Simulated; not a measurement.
H$_{6}$NSi$_{2}$, doublet, at a GFN2-xTB geometry; MP2/3-21G run with an electronic-structure code.

A correct input:

Input for the program:
Input:
```yaml
crystal:
  periodic: [false, false, false]
  atoms:
    - {symbol: Si, position_ang: [1.53770198, -0.33145031, -0.39598930]}
    - {symbol: N, position_ang: [0.16585861, 0.52325385, 0.24034041]}
    - {symbol: Si, position_ang: [-1.50779748, 0.09043128, 0.19652068]}
    - {symbol: H, position_ang: [1.22171949, -1.75178345, -0.39037341]}
    - {symbol: H, position_ang: [2.69248757, 0.05722865, 0.40981892]}
    - {symbol: H, position_ang: [0.35719161, 1.47792775, 0.49780482]}
    - {symbol: H, position_ang: [-1.63303918, -1.25380140, 0.76017233]}
    - {symbol: H, position_ang: [-2.02039665, 0.09245924, -1.17871708]}
    - {symbol: H, position_ang: [-2.19763622, 1.08945876, 1.01147203]}
basis:
  gaussian:
    orbitals: 3-21G.json
magnetization: {spin_polarized: true, initial_magnetization: 1}
correlation: {method: mp2}
```
The basis file holds 3-21G in the JSON format of the Basis Set Exchange.

It converges to -632.61945 Eh.

Edit:
```diff
   gaussian:
-    orbitals: 3-21G.json
+    orbitals_basis: 3-21G.json
 magnetization: {spin_polarized: true, initial_magnetization: 1}
```

Task: Predict the outcome of the edited job.

Result: A key is misspelt. The program stops before any SCF cycle: `Error: YAML parse error: error: line 15 column 5: unknown field 'orbitals_basis', expected one of orbitals, fitting, final_grid, nuclear_model, ghost_atoms, point_charges, symmetry_tolerance_ang, pivot_positions_ang, initial_orbitals, maximum_overlap, occupati`.

Edit:
```diff
     orbitals: 3-21G.json
-magnetization: {spin_polarized: true, initial_magnetization: 1}
 correlation: {method: mp2}
```

Task: Predict the outcome of the edited job.

Result: The magnetization block was left out for an open shell. The run ends without an error, but with the result of another method (restricted open-shell): -632.61933 Eh against -632.61945 Eh for the correct input (0.078 kcal/mol).

Edit:
```diff
     orbitals: 3-21G.json
-magnetization: {spin_polarized: true, initial_magnetization: 1}
+magnetization: {spin_polarized: true, initial_magnetization: 3}
 correlation: {method: mp2}
```

Task: What does the program do after this edit?

Result: 3 unpaired electrons were typed, another state of the same parity. The run ends without an error, but with the wrong result: -632.37537 Eh against -632.61945 Eh for the correct input (153.2 kcal/mol). Signs: <S^2> 3.76 in place of 0.75.

Edit:
```diff
 crystal:
-  periodic: [false, false, false]
+  periodic: [true, true, true]
   atoms:
```

Task: Predict the outcome of the edited job.

Result: periodic was left true beside a Gaussian basis. The program stops before any SCF cycle: `Error: YAML parse error: error: line 2 column 3: crystal: missing field 'lattice' (a structure is typed as 'lattice' and 'atoms', a molecule's as 'atoms' in Å alone, or read from a run's directory, 'checkpoint')`.
